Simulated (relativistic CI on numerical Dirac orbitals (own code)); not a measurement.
Radial Dirac CI calculation of Zr IX.

Command:

```sh
python run_levels.py task.json out
```

Input:

```
atom Zr  Z=40  charge=8  electrons=32
nucleus A=90  rms_radius_fm=4.2694
hamiltonian dirac-coulomb  breit=on  qed=on  c_scale=1
orbitals kli  potential=per-configuration
slater_scale 1
correlation none
mixing on
grid step=0.0125 r_max=16.6
scf mixing=0.2 start=green max_iterations=150 tolerance=2e-08 node_fill=0.05
configurations
  [Ar] 3d10 4s2 4p2
  [Ar] 3d10 4s 4p3
end
```

Output:

```
SCF 1: [Ar] 3d10 4s2 4p2
 iter      energy (Ha)   residual   last orbital (Ha)
    1     -3534.026907   3.59e+00     -9.30347
    2     -3554.828952   2.65e+00     -8.10559
    3     -3578.242004   2.97e-01     -5.60144
    4     -3578.758542   2.21e-01     -5.80860
    5     -3578.885675   1.98e-02     -5.50969
    6     -3578.886948   3.54e-03     -5.50888
    7     -3578.886989   1.05e-03     -5.50306
    8     -3578.886998   7.35e-04     -5.50315
    9     -3578.887017   2.91e-05     -5.50358
   10     -3578.887017   2.31e-05     -5.50358
   11     -3578.887017   1.59e-07     -5.50357
   12     -3578.887017   2.05e-08     -5.50357
   13     -3578.887017   3.75e-10     -5.50357
SCF 2: [Ar] 3d10 4s 4p3
 iter      energy (Ha)   residual   last orbital (Ha)
    1     -3532.879251   3.60e+00     -9.30347
    2     -3553.809647   2.66e+00     -8.09261
    3     -3577.297119   2.95e-01     -5.56294
    4     -3577.813539   2.13e-01     -5.77042
    5     -3577.931082   1.78e-02     -5.47633
    6     -3577.931997   2.99e-03     -5.47607
    7     -3577.932033   1.02e-03     -5.47100
    8     -3577.932044   6.96e-04     -5.47111
    9     -3577.932063   3.26e-05     -5.47156
   10     -3577.932063   2.33e-05     -5.47155
   11     -3577.932062   1.23e-07     -5.47154
   12     -3577.932062   1.90e-08     -5.47154
orbital energies (Ha): 3s -20.0007  3p1/2 -17.1326  3p3/2 -16.6269  3d3/2 -11.5770  3d5/2 -11.4841  4s -6.4552  4p1/2 -5.5922  4p3/2 -5.5036
configuration averages (Ha): Dirac-Coulomb, Breit, QED
  4s2 4p2                      -3578.887017    2.042840    1.372577
  4s 4p3                       -3577.932062    2.043140    1.370345
levels: no., configuration, term, J, E (cm-1), weight
   1 4s2 4p2                3P   0                0.0  0.94
   2 4s2 4p2                3P   1            10790.7  1.00
   3 4s2 4p2                3P   2            19225.1  0.82
   4 4s2 4p2                1D   2            42343.1  0.82
   5 4s2 4p2                1S   0            74234.4  0.94
   6 4s 4p3                 5S*  2           145201.5  0.98
   7 4s 4p3                 3D*  2           212922.7  0.86
   8 4s 4p3                 3D*  1           213062.1  0.89
   9 4s 4p3                 3D*  3           217538.0  1.00
  10 4s 4p3                 3P*  0           238131.3  1.00
  11 4s 4p3                 3P*  1           240173.9  0.89
  12 4s 4p3                 3P*  2           243210.8  0.82
  13 4s 4p3                 1D*  2           296504.1  0.97
  14 4s 4p3                 3S*  1           297862.8  0.78
lowest total energy -3575.597492 Ha
end: converged
```

Against the reference input this run has: SCF mixing 0.2. The reference run ends at -3575.597492 Ha with Breit and QED terms. The change (SCF mixing 0.2) leaves the energy and the levels as they were.
